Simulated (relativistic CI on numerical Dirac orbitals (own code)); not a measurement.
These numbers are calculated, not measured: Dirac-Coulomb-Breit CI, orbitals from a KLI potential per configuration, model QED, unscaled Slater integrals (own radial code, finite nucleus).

CI space (outside the closed core [Ne]): 3s²3p⁶3d², 3s²3p⁵3d³, 3s3p⁶3d³, 3s²3p⁶3d4s, 3s²3p⁶3d4p, 3s²3p⁶3d4d, 3s²3p⁵3d²4s, 3s²3p⁶3d4f, 3s²3p⁵3d²4p, 3s²3p⁵3d²4d, 3s3p⁶3d²4s, 3s²3p⁶4s², 3p⁶3d³4p, 3s²3p⁶4s4p, 3s3p⁶3d²4p, 3s²3p⁶3d5s, 3s²3p⁶3d5d, 3s²3p⁶3d5g, 3p⁶3d⁴, 3p⁵3d⁵, 3p⁵3d⁴4s, 3p⁶3d³4s, 3p⁵3d³4s², 3s²3p⁶4s4d, 3s²3p⁵4s²4d, 3s²3p⁶4p², 3s²3p⁵4s4p², 3s3p⁶3d4s², 3s3p⁶4s²4p, 3s3p⁶4s²4d. Double excitations out of closed p, d and f shells are left out; levels of such configurations are missing from the list, as are those of other unlisted configurations, and high levels can miss mixing partners. These lack a partner that the ground configuration has and come out too high: 3s²3p⁵3d²4p, 3s²3p⁵3d²4d.

At this charge energies of transitions that change n are usually good to better than 1 %, and those within a shell (Δn = 0) to a few per cent.

Outline of the computed level scheme of At LXVI. Lowest level of each configuration: 3s²3p⁶3d² ³F2 at 0.000 eV; 3s²3p⁵3d³ ³D°2 at 328.742 eV.

Some strong electric-dipole decays among the lowest 45 levels: 3s²3p⁵3d³ ³D°1 → 3s²3p⁶3d² ³P0 (2.2e+12 s⁻¹); 3s²3p⁵3d³ ³F°2 → 3s²3p⁶3d² ³F2 (2.0e+12 s⁻¹); 3s²3p⁵3d³ ³D°1 → 3s²3p⁶3d² ³F2 (1.8e+12 s⁻¹); 3s²3p⁵3d³ ³G°3 → 3s²3p⁶3d² ³F2 (1.3e+12 s⁻¹); 3s²3p⁵3d³ ³G°3 → 3s²3p⁶3d² ³F2 (1.0e+12 s⁻¹); 3s²3p⁵3d³ ³D°1 → 3s²3p⁶3d² ³F2 (4.0e+11 s⁻¹); 3s²3p⁵3d³ ³P°2 → 3s²3p⁶3d² ³F2 (2.1e+11 s⁻¹); 3s²3p⁵3d³ ³D°2 → 3s²3p⁶3d² ³P1 (1.1e+11 s⁻¹).

LS names give the leading component of a level, which can be under half, so a name can repeat, a term be missing and a line seem to break the LS rules.

The run behind this needed 3.1 s on one thread of Arm Neoverse V1. The host was shared with other jobs, which can slow a run.
